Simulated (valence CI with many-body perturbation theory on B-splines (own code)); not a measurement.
## Hs¹⁰³⁺: what the settings do

Computed by valence CI with perturbative core correlation (CI+MBPT): three valence electrons over a frozen Dirac-Fock core [He], radial functions for each j: 6 s, 6 p, 5 d, 3 f, 1 g, with the one-electron correlation potential Σ1, the two-electron term Σ2, the three-electron term Σ3, Breit, model QED; selected CI, second order for the rest, scaled by the run's own slope (own B-spline code, finite nucleus).

No measured spectrum was set against this ion. As an estimate, large intervals hold to a few tenths of a per cent, small ones and those within an open d or f shell to about a per cent.

The reference run has the lowest level (2s^2 2p1/2) J=1/2 and an ionisation energy of 48095.3 eV. Its largest variational space holds 3090 state functions.

Levels are named by their leading jj configuration (3d3/2^4 stands for four electrons in 3d with j = 3/2), which in mixed levels can hold well under half, so a name can repeat and another be missing. Letters in brackets count levels of one name in rising energy.

| Level | Reference (eV) | Shift (cm⁻¹) |
| --- | --- | --- |
| (2s 2p1/2^2) J=1/2 | 515 | +12244 |
| (2s^2 2p3/2) J=3/2 | 9344 | -5344 |
| (2s 2p1/2 2p3/2) J=3/2 [a] | 9688 | +2781 |
| (2s 2p1/2 2p3/2) J=5/2 | 9725 | +3789 |
| (2s 2p1/2 2p3/2) J=3/2 [b] | 9867 | +5683 |
| (2s 2p1/2 2p3/2) J=1/2 | 9872 | +6375 |
| (2p1/2^2 2p3/2) J=3/2 | 10385 | +17456 |
| (2s 2p3/2^2) J=5/2 | 19061 | -3726 |
| (2s 2p3/2^2) J=1/2 | 19254 | -2918 |
| (2s 2p3/2^2) J=3/2 | 19257 | -1177 |
| (2p1/2 2p3/2^2) J=3/2 | 19633 | +7599 |
| (2p1/2 2p3/2^2) J=5/2 | 19646 | +7223 |

The ionisation energy moves by -0.8 eV.

Question: Which of these changes was made?
A. scale of Σ1 1 → 0; scale of Σ2 1 → 0; three-electron term on → off
B. factor on the speed of light 1 → 1.1
C. core polarisation of operators on → off
D. scale of Σ1 1 → 0.8

Answer: A. scale of Σ1 1 → 0; scale of Σ2 1 → 0; three-electron term on → off.

Timing: 4 timed runs behind this took 4.7 to 6.8 s of wall time each, on one thread of Intel Xeon Platinum 8488C (Sapphire Rapids). The hosts were shared, so the times are rough.
